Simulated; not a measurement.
# Two structures, one formula

The two ends of one reaction step of C₂H₁₁NSi, closed shell (PBE0-D4/def2-TZVP).

A:

| atom | x (Å) | y (Å) | z (Å) |
| --- | --- | --- | --- |
| Si1 | 1.0747 | 1.5507 | 1.0469 |
| N2 | 0.0259 | -0.7190 | -0.1382 |
| C3 | 0.0211 | -0.5231 | -1.5706 |
| C4 | -1.2918 | -0.9487 | 0.4106 |
| H5 | -0.1565 | 1.9588 | 0.3244 |
| H6 | 1.6101 | 2.8021 | 1.6728 |
| H7 | 2.1439 | 1.0658 | 0.1390 |
| H8 | 0.6459 | -1.4794 | 0.1092 |
| H9 | 0.8032 | 0.6224 | 2.1726 |
| H10 | -0.4471 | -1.3492 | -2.1275 |
| H11 | -0.5301 | 0.3921 | -1.8054 |
| H12 | 1.0436 | -0.3956 | -1.9305 |
| H13 | -1.8214 | -1.7952 | -0.0527 |
| H14 | -1.9021 | -0.0529 | 0.2644 |
| H15 | -1.2193 | -1.1288 | 1.4847 |

B:

Si1  (0.381, 1.688, 0.378)
N2  (-0.129, 0.115, -0.092)
C3  (0.170, -0.394, -1.409)
C4  (-1.291, -0.494, 0.509)
H5  (-0.432, 2.813, -0.183)
H6  (0.294, 1.772, 1.859)
H7  (1.779, 1.873, -0.091)
H8  (1.463, -1.562, 1.034)
H9  (1.801, -2.192, 1.258)
H10  (0.331, -1.479, -1.371)
H11  (-0.638, -0.204, -2.131)
H12  (1.083, 0.063, -1.797)
H13  (-1.158, -1.580, 0.583)
H14  (-2.211, -0.311, -0.066)
H15  (-1.444, -0.109, 1.520)
(Å)

Computed with an electronic-structure code (basis: def2-TZVPP); correlated methods freeze the cores. B3LYP uses VWN-RPA correlation.

Task: Which structure is lower at CCSD(T), and by how much? (An estimate is asked for; the value comes from the calculation.)

Result: Computed: B, by 0.087 eV (electronic energy, against the other). By their contacts, A is a complex of C₂H₇N (CNC) + SiH₄ and B is a complex of C₂H₉NSi (CN(C)[SiH3]) + H₂.

All methods give the same order:

| method | E(B) − E(A) (eV) |
| --- | --- |
| SPW92 | -0.002 |
| PBE-D4 | -0.059 |
| BLYP-D4 | -0.125 |
| r2SCAN-D4 | -0.094 |
| B97M-V | -0.056 |
| PBE0-D4 | -0.047 |
| B3LYP-D4 | -0.104 |
| r2SCAN0-D4 | -0.077 |
| BHLYP-D4 | -0.084 |
| CAM-B3LYP-D4 | -0.088 |
| wB97X-V | -0.070 |
| wB97M-V | -0.073 |
| B2PLYP | -0.110 |
| PBE-QIDH | -0.083 |
| RPA on PBE | -0.084 |
| HF | -0.050 |
| MP2 | -0.171 |
| CCSD | -0.069 |
| CCSD(T) | -0.087 |

No T1 diagnostic of these runs exceeds 0.010.

For scale, one of the runs: CCSD(T)/def2-TZVPP, 289 basis functions, launched by `dft run in.yaml --threads 8 --pin off --events-out ev --progress --plain --max-ram 19148MiB`. The run took 2 min on 8 CPU threads of an Arm Neoverse V1 (shared host), with 9 GiB of host memory at its peak.
